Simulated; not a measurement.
HBrMg, singlet, geometry from GFN2-xTB (such geometries of metal compounds can be far from the true shape).

The input:
Input:
```yaml
crystal:
  periodic: [false, false, false]
  atoms:
    - {symbol: Mg, position_ang: [-0.00000000, -0.00000000, -1.65384999]}
    - {symbol: H, position_ang: [-0.00000000, -0.00000000, -3.21689538]}
    - {symbol: Br, position_ang: [0.00000000, 0.00000000, 0.65894558]}
basis:
  gaussian:
    orbitals: def2-SV_P_.json
hamiltonian:
  xc: pbe
```
The basis file holds def2-SV(P) in the JSON format of the Basis Set Exchange.

Question: What does this run give for the total energy, number of basis functions?

Answer: 
```
Item                               Value
-------------------------  -------------
total energy               -2773.9853 Eh
number of basis functions             52
```
